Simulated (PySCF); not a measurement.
Isomers of C8H8, one GFN2-xTB conformer each. Single-point energies are computed at PBE0/pcSseg-1 (PySCF, gas phase, no added dispersion term), electronic only.

Task: Rank them by PBE0/pcSseg-1 energy, lowest first (kJ/mol).
A. `[CH:1]#[C:2]/[C:3]([CH:4]=[CH2:5])=[CH:6]\[CH:7]=[CH2:8]` with C2–C3–C4–C5 0°, C3–C6–C7–C8 180°
B. `[CH:1]#[C:2][C@@H:3]1[CH2:4][CH2:5][C@H:6]1[C:7]#[CH:8]` with C2–C3–C4–C5 -130°, C3–C4–C5–C6 12°, C4–C5–C6–C7 -130°, C2–C3–C6–C5 131°
C. `[CH2:1]=[CH:2][c:3]1[cH:4][cH:5][cH:6][cH:7][cH:8]1` with C1–C2–C3–C4 180°
D. `[CH:1]#[C:2][CH2:3][CH2:4][CH:5]=[C:6]=[C:7]=[CH2:8]` with C2–C3–C4–C5 -65°, C3–C4–C5–C6 -117°
E. `CC#CC1C=CC=C1`

Result: C (0.0), E (225.9), A (293.0), B (398.3), D (404.1).

As drawn, the lowest has an aromatic ring, which the highest lacks; the highest has a C≡C bond and cumulated double bonds, which the lowest lacks. Neighbours about 10 kJ/mol apart or less (C#C[C@@H]1CC[C@H]1C#C and C#CCCC=C=C=C) can change places with a better method, another conformer or zero-point energy. GFN2-xTB itself gives, in the same order: 0.0, 157.3, 274.8, 282.3, 349.2. Both levels put the same isomer lowest; measured from each level's own lowest isomer, the values differ by up to 116.0 kJ/mol (C#C[C@@H]1CC[C@H]1C#C: 282.3 against 398.3).

Task: Which frontier levels, dipoles and rotational constants go with these structures?

Result: 
```
               SMILES  HOMO (eV, PBE0/pcSseg-1)  LUMO (eV)  dipole (D)       A, B, C (MHz)
          C=Cc1ccccc1                     -6.62      -1.07        0.15    5248, 1568, 1207
        CC#CC1C=CC=C1                     -6.37      -0.67        0.44    5814, 1108, 1032
     C#C/C(C=C)=C\C=C                     -6.28      -1.79        0.36   3688, 1297, 959.8
C#C[C@@H]1CC[C@H]1C#C                     -7.46       0.65        0.89    3252, 1563, 1154
         C#CCCC=C=C=C                     -6.82      -1.43        0.71  7130, 760.8, 725.2
```

Time and hardware: 5 timed runs behind this (PBE0/pcSseg-1 NMR shielding; inputs of 16 atoms) took 17 to 40 s of wall time each (median 24 s), on one thread of Arm Neoverse V2 (where recorded). Some hosts were shared with other jobs, which can slow a run.
